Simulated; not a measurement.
Isolated molecules relaxed with PBE0-D4/def2-TZVP; ΔE leaves out vibrations. CBS: MP2 limit from def2 TZ/QZ plus the TZ coupled-cluster correction, frozen cores. This one scheme is used for every species. DFT in def2-TZVPP.

Reaction (formal exchange of groups at a C–Si bond): `F[SiH2]C#C[SiH2]Cl` + CH₄ → `CC#C[SiH2]Cl` + `F[SiH3]`

Question: Is it downhill or uphill in electronic energy at CCSD(T)/CBS, and by how much? (Best estimate.)

Answer: The calculation gave: Uphill: ΔE = +60.7 kJ/mol.

Question: What do these levels give: PBE-D4, ωB97X-V, PBE, r2SCAN, SCS-MP2/def2-TZVPP, CCSD/CBS(def2)? (An estimate is asked.)

Answer: Computed: PBE-D4 52.9, ωB97X-V 53.0, PBE 51.3, r2SCAN 57.2, SCS-MP2/def2-TZVPP 60.1, CCSD/CBS(def2) 59.1 kJ/mol.

Largest T1 diagnostic among the species: 0.012.

In def2-TZVPP, CCSD(T) changes the Hartree–Fock value by +7.1 kJ/mol (the triples alone add +1.6 kJ/mol) and MP2 changes it by +8.4 kJ/mol.

Wall-clock times of runs on species here: CCSD(T)/def2-TZVPP single point (4 runs), 0.55 s to 3.1 min each. They ran on 2 to 4 threads of Arm Neoverse V1 or Intel Xeon Platinum 8259CL (where recorded). Some shared hosts; development build.
